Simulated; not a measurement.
Reactions of CH₈BClSi₂, SMILES `CB[SiH]([SiH3])Cl`.

Isolated molecules relaxed with PBE0-D4/def2-TZVP; ΔE leaves out vibrations. CCSD(T)/CBS adds triple-zeta CCSD(T) − MP2 to the extrapolated MP2 energy (def2 sets, frozen cores). This one scheme is used for every species. For Se outer-core shells are correlated without core-valence functions, which leaves a few kJ/mol of doubt a bond. Scalar relativity is left out up to krypton. One conformer a species, not always the lowest.

(1) Order these by ΔE at CCSD(T)/CBS, lowest first. (Estimate.)
A. `CB[SiH]([SiH3])Cl` + `[SiH3]N[SiH3]` → `CBN([SiH3])[SiH3]` + `[SiH3][SiH2]Cl`
B. `CB[SiH]([SiH3])Cl` + H₂ → `[SiH3][SiH2]Cl` + `BC`
C. `CB[SiH]([SiH3])Cl` → `CB[SiH3]` + `[SiH]Cl`
D. `CB[SiH]([SiH3])Cl` + `OC=[Se]` → `CBOC=[Se]` + `[SiH3][SiH2]Cl`

Largest T1 diagnostic: 0.017, for `CBOC=[Se]`.

Results:

(1) D (-1.41 eV), A (-1.33 eV), B (-0.25 eV), C (+2.15 eV).

Wall-clock times of runs on species here: PBE0-D4/def2-TZVP vibrational analysis (8 runs), 0.15 s to 3.5 min each. They ran on 2 threads of AMD EPYC 7R13 or Arm Neoverse V2 (where recorded), plus one NVIDIA H100 GPU for one of the runs. Some shared hosts and GPUs; development build.
